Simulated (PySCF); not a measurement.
## Relaxation of singlet IO₄⁻

All numbers come from PBE0/[I def2-SVPD with ECP28, O def2-SVPD], scalar-relativistic core potentials, density fitting, no spin–orbit coupling, PySCF. A (50,194) grid was used.

A hand-made tetrahedral start, of Td symmetry, held to at least that symmetry:

```xyz
5
charge -1 multiplicity 1, angstrom
I     0.0000    0.0000    0.0000
O     1.5187    0.0000    1.0739
O    -1.5187    0.0000    1.0739
O     0.0000    1.5188   -1.0739
O     0.0000   -1.5187   -1.0739
```

What does it relax to?

It ends at Td with I–O 1.821 Å (×4); O–I–O 109.5° (×6). A frequency run shows a minimum. Other isomers or separated fragments may lie lower.

How much energy is released, and in how many steps?

9.7 kJ/mol in 3 steps.

The relaxation took about 30 core-seconds on a shared host.
